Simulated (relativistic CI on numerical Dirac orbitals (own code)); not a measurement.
**Electric-dipole transitions in Db59+**

These numbers are calculated, not measured: Dirac-Coulomb-Breit CI, separate exchange-only KLI orbitals for each configuration, model QED, unscaled Slater integrals (own radial code, finite nucleus).

Configuration list (outside the closed core [Ar] 3d10): 4s2 4p6 4d10, 4s2 4p6 4d9 4f, 4s2 4p5 4d10 4f, 4s 4p6 4d10 4f, 4s2 4p6 4d9 5s, 4s2 4p6 4d9 5p, 4s2 4p6 4d9 5d, 4s2 4p5 4d10 5s, 4p6 4d10 4f2, 4p6 4d9 4f3, 4p5 4d10 4f3, 4p6 4d9 4f2 5s, 4p6 4d9 4f2 5p, 4p6 4d9 4f2 5d. Double excitations out of closed p, d and f shells are left out; levels of such configurations are missing from the list, as are those of other unlisted configurations, and high levels can miss mixing partners. These lack a partner that the ground configuration has and come out too high: 4s2 4p5 4d10 5s.

| λ vac (Å) | Lower | Upper | A (s⁻¹) | E lower (10³ cm⁻¹) | E upper (10³ cm⁻¹) |
| --- | --- | --- | --- | --- | --- |
| 8.1907 | 4s2 4p6 4d10 1S_0 [1] | 4s2 4p5 4d10 5s 1P°_1 [47] | 1.90e+13 | 0.0 | 12208.9 |
| 8.7306 | 4s2 4p6 4d10 1S_0 [1] | 4s2 4p6 4d9 5p 1P°_1 [44] | 1.95e+13 | 0.0 | 11454.0 |
| 9.6346 | 4s2 4p6 4d10 1S_0 [1] | 4s2 4p6 4d9 5p 3D°_1 [37] | 1.47e+13 | 0.0 | 10379.2 |
| 13.415 | 4s2 4p6 4d9 4f 3F°_2 [15] | 4s2 4p5 4d10 4f 3F_2 [39] | 1.27e+13 | 3735.4 | 11189.9 |
| 13.466 | 4s2 4p6 4d9 4f 3P°_2 [17] | 4s2 4p5 4d10 4f 3D_3 [40] | 1.15e+13 | 3949.6 | 11375.6 |
| 13.503 | 4s2 4p6 4d9 4f 3H°_5 [18] | 4s2 4p5 4d10 4f 3G_4 [41] | 1.99e+13 | 3991.7 | 11397.5 |
| 13.507 | 4s2 4p6 4d9 5s 3D_2 [35] | 4s2 4p5 4d10 5s 3P°_1 [75] | 2.83e+13 | 9558.1 | 16961.8 |
| 13.516 | 4s2 4p6 4d9 4f 3H°_4 [14] | 4s2 4p5 4d10 4f 3G_3 [38] | 2.08e+13 | 3704.4 | 11103.2 |
| 13.540 | 4s2 4p6 4d9 4f 3G°_3 [16] | 4s2 4p5 4d10 4f 3F_2 [39] | 1.01e+13 | 3804.2 | 11189.9 |
| 13.603 | 4s2 4p6 4d9 4f 3G°_4 [20] | 4s2 4p5 4d10 4f 3G_4 [41] | 9.20e+12 | 4046.1 | 11397.5 |
| 13.617 | 4s2 4p6 4d9 4f 3F°_3 [19] | 4s2 4p5 4d10 4f 3D_3 [40] | 1.18e+13 | 4032.0 | 11375.6 |
| 13.643 | 4s2 4p6 4d9 4f 3G°_4 [20] | 4s2 4p5 4d10 4f 3D_3 [40] | 8.68e+12 | 4046.1 | 11375.6 |
| 13.700 | 4s2 4p6 4d9 4f 3G°_3 [16] | 4s2 4p5 4d10 4f 3G_3 [38] | 8.63e+12 | 3804.2 | 11103.2 |
| 15.371 | 4s2 4p5 4d10 4f 1F_3 [27] | 4s 4p6 4d10 4f 1F°_3 [64] | 8.42e+12 | 6656.6 | 13162.6 |
| 15.390 | 4s2 4p5 4d10 4f 3G_5 [26] | 4s 4p6 4d10 4f 3F°_4 [63] | 1.39e+13 | 6612.0 | 13109.8 |
| 15.394 | 4s2 4p5 4d10 4f 3G_4 [23] | 4s 4p6 4d10 4f 3F°_3 [57] | 1.45e+13 | 6373.6 | 12869.7 |
| 15.498 | 4s2 4p5 4d10 4f 3F_3 [25] | 4s 4p6 4d10 4f 3F°_3 [57] | 6.18e+12 | 6417.4 | 12869.7 |
| 15.505 | 4s2 4p5 4d10 4f 1D_2 [29] | 4s 4p6 4d10 4f 1F°_3 [64] | 7.68e+12 | 6713.3 | 13162.6 |
| 15.601 | 4s2 4p5 4d10 4f 3F_4 [28] | 4s 4p6 4d10 4f 3F°_4 [63] | 6.49e+12 | 6700.1 | 13109.8 |
| 24.176 | 4s2 4p6 4d10 1S_0 [1] | 4s2 4p6 4d9 4f 1P°_1 [21] | 1.22e+13 | 0.0 | 4136.4 |
| 27.728 | 4s2 4p6 4d9 4f 1D°_2 [9] | 4s2 4p5 4d10 4f 1D_2 [29] | 1.51e+12 | 3106.8 | 6713.3 |
| 28.256 | 4s2 4p6 4d9 4f 3F°_4 [10] | 4s2 4p5 4d10 4f 3F_4 [28] | 1.23e+12 | 3161.0 | 6700.1 |
| 28.385 | 4s2 4p6 4d9 4f 3H°_5 [4] | 4s2 4p5 4d10 4f 3G_4 [23] | 3.03e+12 | 2850.6 | 6373.6 |
| 28.404 | 4s2 4p6 4d9 4f 3H°_6 [8] | 4s2 4p5 4d10 4f 3G_5 [26] | 2.93e+12 | 3091.4 | 6612.0 |
| 28.416 | 4s2 4p6 4d9 4f 3D°_2 [5] | 4s2 4p5 4d10 4f 3D_2 [24] | 1.44e+12 | 2864.9 | 6384.0 |
| 28.441 | 4s2 4p6 4d9 4f 3F°_3 [6] | 4s2 4p5 4d10 4f 3F_3 [25] | 1.09e+12 | 2901.4 | 6417.4 |
| 28.442 | 4s2 4p6 4d9 4f 3G°_5 [11] | 4s2 4p5 4d10 4f 3F_4 [28] | 2.19e+12 | 3184.2 | 6700.1 |
| 28.493 | 4s2 4p6 4d9 5s 3D_3 [30] | 4s2 4p5 4d10 5s 3P°_2 [46] | 3.96e+12 | 8674.0 | 12183.6 |
| 28.501 | 4s2 4p6 4d9 4f 3G°_4 [7] | 4s2 4p5 4d10 4f 3F_3 [25] | 2.40e+12 | 2908.7 | 6417.4 |
| 28.530 | 4s2 4p6 4d9 4f 3P°_1 [3] | 4s2 4p5 4d10 4f 3D_1 [22] | 1.60e+12 | 2807.4 | 6312.6 |
| 28.607 | 4s2 4p6 4d9 4f 3F°_4 [10] | 4s2 4p5 4d10 4f 1F_3 [27] | 1.42e+12 | 3161.0 | 6656.6 |
| 28.714 | 4s2 4p6 4d9 4f 3F°_3 [6] | 4s2 4p5 4d10 4f 3D_2 [24] | 1.69e+12 | 2901.4 | 6384.0 |
| 28.875 | 4s2 4p6 4d9 4f 3D°_3 [12] | 4s2 4p5 4d10 4f 1F_3 [27] | 1.46e+12 | 3193.5 | 6656.6 |
| 30.130 | 4s2 4p6 4d10 1S_0 [1] | 4s2 4p6 4d9 4f 3D°_1 [13] | 1.34e+12 | 0.0 | 3318.9 |
| 31.410 | 4s2 4p6 4d9 5p 3F°_3 [33] | 4s2 4p6 4d9 5d 3F_3 [55] | 2.24e+12 | 9487.1 | 12670.8 |
| 31.446 | 4s2 4p6 4d9 5p 3P°_2 [32] | 4s2 4p6 4d9 5d 3D_2 [54] | 3.13e+12 | 9475.7 | 12655.8 |
| 31.629 | 4s2 4p6 4d9 5p 3F°_2 [36] | 4s2 4p6 4d9 5d 3G_3 [66] | 3.94e+12 | 10351.9 | 13513.6 |
| 31.694 | 4s2 4p6 4d9 5p 3F°_3 [33] | 4s2 4p6 4d9 5d 3G_4 [53] | 3.92e+12 | 9487.1 | 12642.3 |
| 35.588 | 4s2 4p6 4d9 5s 3D_3 [30] | 4s2 4p6 4d9 5p 3D°_3 [45] | 1.50e+12 | 8674.0 | 11483.9 |
| 36.086 | 4s2 4p6 4d9 5s 3D_2 [35] | 4s2 4p6 4d9 5p 3F°_3 [49] | 2.62e+12 | 9558.1 | 12329.3 |
| 36.095 | 4s2 4p6 4d9 5s 3D_3 [30] | 4s2 4p6 4d9 5p 3F°_4 [42] | 2.63e+12 | 8674.0 | 11444.5 |
| 36.223 | 4s2 4p6 4d9 5s 1D_2 [31] | 4s2 4p6 4d9 5p 1D°_2 [43] | 1.92e+12 | 8690.7 | 11451.4 |
| 63.961 | 4s2 4p6 4d9 5p 3D°_3 [45] | 4s2 4p6 4d9 5d 3F_4 [62] | 5.02e+11 | 11483.9 | 13047.4 |
| 64.004 | 4s2 4p6 4d9 5p 3F°_3 [49] | 4s2 4p6 4d9 5d 3G_4 [71] | 6.74e+11 | 12329.3 | 13891.6 |
| 64.027 | 4s2 4p6 4d9 5p 3F°_4 [42] | 4s2 4p6 4d9 5d 3G_5 [59] | 6.74e+11 | 11444.5 | 13006.3 |

Terms are leading LS components. Brackets give the number of a level in order of energy, since labels repeat. The list gives strong lines, with weight on those to low levels, without lines whose two gauges differ by over a factor of 2.5, among the lowest 200 of 2548 levels, so that lines to higher ones, which can be the strongest, are missing. Levels whose partners in the same complex of configurations lie outside the list can be far off, and so can their lines. Rates are taken at the computed energies, electric ones in the length gauge.

At this charge energies of transitions that change n are usually good to better than 1 %, and those within a shell (Δn = 0) to a few per cent.

Problem. From the table, what is the radiative lifetime of 4s2 4p5 4d10 4f 3D_3?

Solution. The listed rates from this level add up to about 3.20e+13 s⁻¹, 99 % of its decay; with all channels τ = 3.11e-14 s.

LS names give the leading component of a level, which can be under half, so a name can repeat, a term be missing and a line seem to break the LS rules.

The calculation behind this took 3.3 s (wall time) on one thread of Arm Neoverse N1. The host was shared, so the time is rough.
